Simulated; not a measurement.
Calculated with an electronic-structure code (gas phase, PBE0-D4/def2-TZVP geometries, no zero-point term in ΔE). CBS: MP2 limit from def2 TZ/QZ plus the TZ coupled-cluster correction, frozen cores. This one scheme is used for every species. Functionals use def2-TZVPP. B3LYP here is the variant with VWN-RPA as its local correlation; programs differ in this. One conformer a species, not always the lowest. Close contacts that the SMILES don't draw, and that count in the energies: Cl···Al 2.53 Å in `[AlH2][SiH2][SiH2]Cl`.

`[AlH2][SiH2][SiH2]Cl` + `O[SiH3]` → `O[SiH2][SiH2][SiH2]Cl` + `[AlH3]`  (formal exchange of groups at the Si–Al bond)

```csv
level,ΔE (kcal/mol),difference from CCSD(T)/CBS
PBE-D4,10.3,0.6
r2SCAN-D4,10.0,0.3
B2PLYP,8.5,-1.2
r2SCAN,10.1,0.4
PBE0,10.1,0.4
B3LYP,7.6,-2.1
CCSD(T)/def2-TZVPP,9.9,0.2
HF/CBS(def2),5.0,-4.7
MP2/CBS(def2),9.9,0.2
CCSD/CBS(def2),8.9,-0.8
CCSD(T)/CBS,9.7,0
```

Largest T1 diagnostic among the species: 0.012.

In def2-TZVPP, CCSD(T) changes the Hartree–Fock value by +4.7 kcal/mol (the triples alone add +0.8 kcal/mol) and MP2 changes it by +4.9 kcal/mol.

CCSD(T)/CBS has its own doubt, a few kJ/mol and more with outer-core shells, so smaller differences from it don't rank the levels.

Wall times of runs on species here (4 to 12 atoms): PBE-D4/def2-TZVPP single point (4 runs), 0.4 to 4.1 s each; CCSD(T)/def2-TZVPP single point (4 runs), 0.85 s to 6.7 min each. They ran on 2 to 4 threads of Arm Neoverse V2 or Intel Xeon at 2.6 GHz (where recorded). Some hosts were shared, so the times are rough. The program was a development build.
